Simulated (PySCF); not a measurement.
A PySCF script (with the pyscf-properties extension) for the NMR shieldings of SMILES B[AsH]CC=C(OC)OC, C5H12AsBO2, on a GFN2-xTB geometry:

```python
import basis_set_exchange as bse
import numpy as np
from pyscf import gto, dft
from pyscf.prop import nmr

atoms = """
B     1.200448   -0.765377   -1.346075
As    2.683289   -1.128400    0.016885
C     1.793842   -0.179498    1.566837
C     0.578605    0.618802    1.251887
C    -0.338378    0.252801    0.364391
O    -0.174578   -0.920032   -0.364841
C    -1.321384   -1.369174   -1.071217
O    -1.489739    0.911467    0.022633
C    -1.699651    2.188139    0.573427
H     1.081528   -1.599792   -2.178856
H     1.168505    0.343983   -1.780082
H     2.108574   -2.484812    0.397439
H     2.525103    0.486656    2.033562
H     1.552917   -0.951274    2.304110
H     0.450401    1.551487    1.780492
H    -1.083991   -2.370473   -1.426095
H    -2.179706   -1.404981   -0.398442
H    -1.545412   -0.722898   -1.922096
H    -2.640676    2.540242    0.153547
H    -1.783051    2.143090    1.663603
H    -0.895565    2.876985    0.299462
"""
names = dict.fromkeys(["B", "As", "C", "O", "H"], "pcSseg-1")
basis = {el: gto.basis.parse(bse.get_basis(n, elements=[el], fmt="nwchem")) for el, n in names.items()}
mol = gto.M(atom=atoms, basis=basis, charge=0, verbose=0)
mf = dft.RKS(mol, xc="PBE0")
mf.grids.level = 2
mf.grids.alignment = dft.numint.BLKSIZE   # the property module wants whole blocks of grid points
mf.conv_tol = 1e-9
mf.kernel()

calc = nmr.RKS(mf)   # GIAO
C = mf.mo_coeff
Co = C[:, mf.mo_occ > 0]
resp = mf.gen_response(singlet=True, hermi=2)
def vind(x):   # induced exchange potential for any number of trial vectors
    d = np.einsum("pi,xij,qj->xpq", C, 2 * x.reshape(-1, C.shape[1], Co.shape[1]), Co, optimize=True)
    return np.einsum("xpq,pi,qj->xij", resp(d - d.transpose(0, 2, 1)), C, Co, optimize=True).ravel()
mo1, _ = nmr.rhf.solve_mo1(calc, with_cphf=vind)
sigma = calc.kernel(mo1)
for i, s in enumerate(sigma):   # ppm
    w = np.linalg.eigvalsh((s + s.T) / 2)
    print("%2d %-2s iso %8.1f  s11 %8.1f  s22 %8.1f  s33 %8.1f" % (i, mol.atom_pure_symbol(i), w.mean(), *w))
```

Question: What does it print?

Answer: 
```
 0 B  iso     86.9  s11     49.2  s22     69.0  s33    142.4
 1 As iso   1615.1  s11   1405.8  s22   1639.0  s33   1800.6
 2 C  iso    174.9  s11    160.8  s22    176.6  s33    187.3
 3 C  iso     95.5  s11     26.1  s22     95.5  s33    165.0
 4 C  iso     19.8  s11    -71.0  s22     59.9  s33     70.6
 5 O  iso    250.8  s11    199.2  s22    247.5  s33    305.7
 6 C  iso    125.5  s11     93.4  s22    105.3  s33    177.9
 7 O  iso    230.7  s11    140.2  s22    259.5  s33    292.4
 8 C  iso    130.5  s11    100.0  s22    110.6  s33    180.7
 9 H  iso     27.4  s11     22.7  s22     28.5  s33     31.1
10 H  iso     27.8  s11     22.2  s22     28.4  s33     33.0
11 H  iso     28.6  s11     22.6  s22     24.4  s33     38.6
12 H  iso     29.6  s11     22.5  s22     29.1  s33     37.3
13 H  iso     29.5  s11     23.2  s22     27.3  s33     38.0
14 H  iso     27.2  s11     22.1  s22     28.1  s33     31.3
15 H  iso     27.7  s11     23.4  s22     26.0  s33     33.8
16 H  iso     27.8  s11     23.0  s22     25.5  s33     34.8
17 H  iso     27.7  s11     23.9  s22     25.6  s33     33.8
18 H  iso     27.6  s11     23.2  s22     25.6  s33     34.0
19 H  iso     28.1  s11     24.5  s22     25.6  s33     34.3
20 H  iso     28.2  s11     24.9  s22     25.8  s33     34.1
```

These numbers come from an equivalent density-fitted implementation of the same equations, which agrees with the script to about 0.01 ppm for H and up to a few tenths of a ppm for heavy atoms, so last digits may differ.

Relativistic effects, spin–orbit coupling among them, are left out; they matter for As and for the light atoms bonded to it.

Size and cost of the density-fitted run: 237 basis functions, 51 s wall time on 1 thread of an Arm Neoverse V2, shared host; peak memory 1.1 GiB.
